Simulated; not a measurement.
The numbers below are computed, except where a source is named.
Bk3+, 94 electrons, occupied as [Rn] 5f8 (the NIST ground configuration). Code: a radial shooting solver on a logarithmic mesh with Libxc functionals. Model: Dirac Kohn-Sham, LDA (Slater exchange, Perdew-Wang correlation), spin-unpolarised, spherical densities, finite nucleus; open shells are shared between the two j in proportion to 2j + 1; Fermi nuclear charge, rms radius 5.82 fm (estimated from 0.836 A^(1/3) + 0.57 fm).

Radial electron density D(r) = 4 pi r^2 rho(r):

r (bohr)  D(r) (e/bohr)
0.000927          27.86
0.001079          33.63
0.001246          40.00
0.001439          47.30
0.001676          56.09
0.001935          65.45
0.002235          75.75
0.002602          87.51
0.003005          99.25
0.003498          111.9
0.00404           123.6
0.004666          134.4
0.005432          144.0
0.006273          150.8
0.007245          154.6
0.008434          155.1
0.00974           152.3
0.01125           147.2
0.0131            140.9
0.01512           136.3
0.01747           135.4
0.02033           140.3
0.02348           150.8
0.02712           165.2
0.03157           180.3
0.03646           189.1
0.04211           188.7
0.04902           178.3
0.05661           164.4
0.06591           155.0
0.07612           158.0
0.0879            171.3
0.1023            185.1
0.1182            184.2
0.1365            165.1
0.1589            136.6
0.1835            120.2
0.2119            122.9
0.2467            135.4
0.2849            136.0
0.3291            116.6
0.3831            84.49
0.4424            60.17
0.5109            49.31
0.5948            46.58
0.6869            43.37
0.7933            36.50
0.9236            27.93
1.067             21.33
1.242             16.32
1.434             12.44
1.656             8.781
1.928             5.333
2.227             2.852
2.572             1.286
2.994            0.4505
3.457            0.1337
3.993           0.03132
4.648          0.005109
5.368         0.0006879

D(r) has 4 maxima, at r = 0.00797, 0.0389, 0.109, 0.267 bohr, and minima at 0.0168, 0.0686, 0.193 bohr, inside which lie 2.11, 10.84, 30.26 electrons.

Time and hardware: the run behind this took 0.28 s of wall time on one thread (processor not recorded).
